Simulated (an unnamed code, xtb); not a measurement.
**Ranking isomers of C2H8BN**

3 gas-phase structures of C2H8BN, from a drawn sample of its isomers (lower ones may exist). Each was relaxed with GFN2-xTB; where two conformers were screened, the lower at r2SCAN-D4/def2-SVP//GFN2-xTB is listed:

A. `CCBN`, a singlet
B. `BN(C)C`, a singlet
C. `CBNC`, a singlet

**Question.** Estimate their order in r2SCAN-D4/def2-SVP//GFN2-xTB energy at these geometries, lowest first.

**Answer.** Calculated order at r2SCAN-D4/def2-SVP//GFN2-xTB: A (0.0), C (3.2), B (19.0) kcal/mol.

Energies above the lowest of each column, in kcal/mol; the last columns are at r2SCAN-D4/def2-SVP geometries:

```json
{"structure": "A", "GFN2-xTB": "7.6", "HF/STO-3G": "0.5", "r2SCAN-D4/def2-SVP//GFN2-xTB": "0.0", "r2SCAN-D4/def2-SVP": "0.0", "CCSD(T)/def2-SVP + ΔMP2/def2-TZVPP": "0.0"}
{"structure": "C", "GFN2-xTB": "5.1", "HF/STO-3G": "0.0", "r2SCAN-D4/def2-SVP//GFN2-xTB": "3.2", "r2SCAN-D4/def2-SVP": "3.3", "CCSD(T)/def2-SVP + ΔMP2/def2-TZVPP": "4.5"}
{"structure": "B", "GFN2-xTB": "0.0", "HF/STO-3G": "10.6", "r2SCAN-D4/def2-SVP//GFN2-xTB": "19.0", "r2SCAN-D4/def2-SVP": "19.1", "CCSD(T)/def2-SVP + ΔMP2/def2-TZVPP": "18.9"}
```

CCSD(T)/def2-SVP + ΔMP2/def2-TZVPP puts A lowest; GFN2-xTB picks B, HF/STO-3G picks C. Flexible structures stand in one conformer each, not always the lowest. ΔMP2 is the change of the MP2 energy from the smaller to the larger basis.

Programs: unnamed code, xtb 6.7.1.

Wall time of the runs with 12 atoms in the input: unnamed code (18 runs), 0.18 s to 1.9 min each. They ran on 2 threads of Intel Xeon at 2.7 GHz. The hosts were shared, and the unnamed code was a development build.
